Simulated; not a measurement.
Results of a calculation; reference values are marked as such.
Task: All-electron atom: Lv I in [Rn] 5f14 6d10 7s2 7p3 7d1 (a chosen configuration; the ground configuration is not known). Code: a radial shooting solver on a logarithmic mesh with Libxc functionals. Model: Dirac Kohn-Sham, PBE, spin-unpolarised, spherical densities, point nucleus; open shells are shared between the two j in proportion to 2j + 1.

Spin-orbit splittings of the eigenvalues, e(l+1/2) - e(l-1/2), with zeta = 2 splitting/(2l+1) and mean radii in bohr:

| shell | occ. | splitting (eV) | zeta (eV) | <r> j=l-1/2 | <r> j=l+1/2 |
|---|---|---|---|---|---|
| 2p | 6 | 13450 | 8967 | 0.02852 | 0.04282 |
| 3p | 6 | 3278 | 2185 | 0.09170 | 0.1172 |
| 3d | 10 | 525.9 | 210.4 | 0.09967 | 0.1064 |
| 4p | 6 | ? | ? | 0.2092 | 0.2553 |
| 4d | 10 | 144.3 | 57.73 | 0.2463 | 0.2580 |
| 4f | 14 | 42.95 | 12.27 | 0.2369 | 0.2424 |
| 5p | 6 | 277.7 | 185.2 | 0.4264 | 0.5148 |
| 5d | 10 | 37.73 | 15.09 | 0.5399 | 0.5649 |
| 5f | 14 | 8.511 | 2.432 | 0.6350 | 0.6498 |
| 6p | 6 | 63.43 | 42.29 | 0.8890 | 1.109 |
| 6d | 10 | 5.582 | 2.233 | 1.358 | 1.449 |
| 7p | 3 | 7.262 | 4.842 | 2.272 | 3.113 |
| 7d | 1 | 0.07604 | 0.03042 | 7.871 | 8.493 |

Estimate the 4p splitting.

Result: 945.5 eV (zeta = 630.3 eV).

Run time: the calculation behind this took 0.26 s (wall time) on one thread of Arm Neoverse V2. The host was shared with other jobs, which can slow a run.
